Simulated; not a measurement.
**Which is lower?**

The two ends of one reaction step of CH₉FOSi, singlet (PBE0-D4/def2-TZVP).

A:

```xyz
13
angstrom
Si -0.4394 -1.1387 -0.4691
H -0.2127 -1.1965 1.0153
H -1.6107 -0.2599 -0.7111
H -0.8090 -2.5288 -0.8497
C 1.1047 -0.5629 -1.3309
H -0.1912 1.8953 1.4157
O 0.1226 2.0627 0.5195
H -0.7531 -0.1415 2.0962
F -0.9308 0.5488 2.7002
H 1.3546 0.4418 -0.9864
H 1.9406 -1.2331 -1.1199
H 0.9519 -0.5399 -2.4124
H -0.5274 2.6530 0.1328
```

B:

```
atom    x (Å)    y (Å)    z (Å)
 Si1  -0.7393   0.0406  -1.0400
  H2  -0.2069  -1.8818   2.1578
  H3  -1.2479   0.6479  -2.2995
  H4  -1.5417  -1.1794  -0.7572
  C5   1.0748  -0.3083  -1.1086
  H6   0.1683   1.2535   1.4087
  O7  -0.9509   1.1393   0.2064
  H8   0.0899  -1.2144   2.3177
  F9   0.8425   1.2298   2.0691
 H10   1.6375   0.6050  -1.3139
 H11   1.4254  -0.7187  -0.1594
 H12   1.2920  -1.0303  -1.8999
 H13  -1.8435   1.4169   0.4189
```

Program: an electronic-structure code. Basis: def2-TZVPP. Cores are frozen in the correlated methods. B3LYP uses VWN-RPA correlation.

Q: Which structure is lower at CCSD(T), and by how much? (Judge from chemistry; the value comes from the calculation.)

A: By the calculation: B, by 78.5 kJ/mol (electronic energy, against the other). By their contacts, A is a complex of CH₆Si ([CH3][SiH3]) + H₂O + HF and B is a complex of CH₆OSi ([CH3][SiH2][OH]) + HF + H₂.

All methods give the same order:

| method | E(B) − E(A) (kJ/mol) |
| --- | --- |
| SPW92 | -71.4 |
| PBE-D4 | -71.3 |
| BLYP-D4 | -79.3 |
| r2SCAN-D4 | -81.8 |
| B97M-V | -74.9 |
| PBE0-D4 | -73.2 |
| B3LYP-D4 | -80.1 |
| r2SCAN0-D4 | -81.0 |
| BHLYP-D4 | -82.4 |
| CAM-B3LYP-D4 | -82.1 |
| wB97X-V | -79.4 |
| wB97M-V | -79.6 |
| B2PLYP | -81.1 |
| PBE-QIDH | -78.8 |
| RPA on PBE | -77.6 |
| HF | -81.6 |
| MP2 | -85.3 |
| CCSD | -77.8 |
| CCSD(T) | -78.5 |

The T1 diagnostic stays at or below 0.010.

Labels in which every atom is bracketed show which atoms are joined, not bond orders.

For scale, one of the runs: CCSD(T)/def2-TZVPP, 261 basis functions, launched by `dft run in.yaml --threads 8 --pin off --events-out ev --progress --plain --max-ram 19148MiB`. Time: 100 s of wall clock on 8 CPU threads of an Arm Neoverse V1; the host was shared. Peak host memory: 6.4 GiB.
